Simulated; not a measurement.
Values are calculated unless marked as measured or tabulated.
Task: Species: Pu V. Configuration: [Rn] 5f4. Code: a radial shooting solver on a logarithmic mesh with Libxc functionals. Model: Dirac Kohn-Sham, BLYP, spin-unpolarised, spherical densities, point nucleus; open shells are shared between the two j in proportion to 2j + 1. Some entries of the table are withheld. Estimate them.

orbital,occ.,eigenvalue (hartree),<r> (bohr)
1s1/2,2,-4489.164,0.01320
2s1/2,2,-846.4964,0.05462
2p1/2,2,(1),(2)
2p3/2,4,(3),(4)
3s1/2,2,-216.3094,0.1424
3p1/2,2,-202.7749,0.1336
3p3/2,4,-166.4442,0.1525
3d3/2,4,-145.2968,0.1313
3d5/2,6,-138.0216,0.1369
4s1/2,2,-56.95220,0.3089
4p1/2,2,-50.82652,0.3069
4p3/2,4,-41.24935,0.3440
4d3/2,4,-31.58205,0.3398
4d5/2,6,-29.83460,0.3508
4f5/2,6,-17.11619,(5)
4f7/2,8,-16.65220,(6)
5s1/2,2,-13.95718,(7)
5p1/2,2,-11.54059,0.6631
5p3/2,4,-9.20421,0.7419
5d3/2,4,-5.67508,0.8237
5d5/2,6,-5.32523,0.8509
6s1/2,2,(8),1.381
6p1/2,2,-2.54007,1.521
6p3/2,4,-2.11986,1.724
5f5/2,1.71429,-1.59013,(9)
5f7/2,2.28571,-1.54461,(10)

Result: 
(1) 2p1/2 eigenvalue (hartree): -816.6047
(2) 2p1/2 <r> (bohr): 0.04412
(3) 2p3/2 eigenvalue (hartree): -659.8322
(4) 2p3/2 <r> (bohr): 0.05463
(5) 4f5/2 <r> (bohr): 0.3379
(6) 4f7/2 <r> (bohr): 0.3433
(7) 5s1/2 <r> (bohr): 0.6390
(8) 6s1/2 eigenvalue (hartree): -3.27161
(9) 5f5/2 <r> (bohr): 1.219
(10) 5f7/2 <r> (bohr): 1.245

Run time: the run behind this took 0.29 s on one thread (processor not recorded).
